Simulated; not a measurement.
Program: an electronic-structure code.

input.yaml

```yaml
crystal:
  periodic: [false, false, false]
  atoms:
    - { symbol: "N", position_ang: [-2.111635, 1.665973, 0.593459] }
    - { symbol: Al, position_ang: [-0.689075, 0.732394, 1.191495] }
    - { symbol: "N", position_ang: [0.336677, -0.245898, 0.030119] }
    - { symbol: Si, position_ang: [-0.016249, -0.337371, -1.734604] }
    - { symbol: Si, position_ang: [1.763484, -1.16424, 0.645421] }
    - { symbol: H, position_ang: [-2.428685, 1.713526, -0.373494] }
    - { symbol: H, position_ang: [-2.701269, 2.219049, 1.214342] }
    - { symbol: H, position_ang: [-0.325769, 0.764431, 2.755746] }
    - { symbol: H, position_ang: [-0.26241, -1.768506, -2.183842] }
    - { symbol: H, position_ang: [1.131428, 0.20943, -2.568135] }
    - { symbol: H, position_ang: [-1.257904, 0.47962, -2.034768] }
    - { symbol: H, position_ang: [1.879727, -0.933906, 2.136613] }
    - { symbol: H, position_ang: [3.048018, -0.708597, -0.027754] }
    - { symbol: H, position_ang: [1.620762, -2.655005, 0.384301] }
basis:
  gaussian: { orbitals: "6-31G" }
hamiltonian:
  xc: pbe
neb:
  order_check: false
  images: 7
  f_tol: 0.05
  max_iterations: 8
  initial_path: idpp
  spring: 50.0
  final_atoms:
    - { symbol: "N", position_ang: [-2.00623658, 1.80346627, 0.54999853] }
    - { symbol: Al, position_ang: [-0.567154, 0.89361054, 1.14491779] }
    - { symbol: "N", position_ang: [0.33096348, -0.25407524, 0.03420792] }
    - { symbol: Si, position_ang: [-0.17152384, -0.54111773, -1.6726642] }
    - { symbol: Si, position_ang: [1.77896763, -1.14490447, 0.63911063] }
    - { symbol: H, position_ang: [-2.4003503, 1.74750554, -0.38774496] }
    - { symbol: H, position_ang: [-2.52743342, 2.44826436, 1.14298022] }
    - { symbol: H, position_ang: [-0.07595076, 1.09901878, 2.66039783] }
    - { symbol: H, position_ang: [-0.46090406, -2.0109816, -1.92970148] }
    - { symbol: H, position_ang: [0.90190227, -0.1094819, -2.65870017] }
    - { symbol: H, position_ang: [-1.430981, 0.25292904, -1.95879345] }
    - { symbol: H, position_ang: [1.57306714, -2.64959368, 0.57682605] }
    - { symbol: H, position_ang: [2.02947803, -0.74060886, 2.07568705] }
    - { symbol: H, position_ang: [3.01325541, -0.82313106, -0.18762276] }
  n_images: 5
```

Run as:

```bash
$ dft run input.yaml --threads 1 --pin off --max-ram 2048MiB --backend cpu --events-out ev --progress --plain --runs-dir out
```

Does this input run?

The input was rejected before any iteration.

```
Error: YAML parse error: error: line 44 column 3: unknown field `n_images`, expected one of images, spring, climbing, order_check, relax_end_points, f_tol, exx_force_gate, max_iterations, max_displacement, density_extrapolation, optimiser, initial_path, freeze_fraction, magnetization_jump, magnetization_bend, levels_near_fermi, parallel_images, constraints, final_atoms
  --> <input>:44:3
   |
42 |     - { symbol: H, position_ang: [2.02947803, -0.74060886, 2.075687…
43 |     - { symbol: H, position_ang: [3.01325541, -0.82313106, -0.18762…
44 |   n_images: 5
   |   ^ unknown field `n_images`, expected one of images, spring, climbing, order_check, relax_end_points, f_tol, exx_force_gate, max_iterations, max_displacement, density_extrapolation, optimiser, initial_path, freeze_fraction, magnetization_jump, magnetization_bend, levels_near_fermi, parallel_images, constraints, final_atoms
```

The PBE/6-31G path search behind this (14 atoms in its input) lasted 0.03 s of wall time on one thread of Arm Neoverse V1. The host was shared with other jobs. The program was a development build.
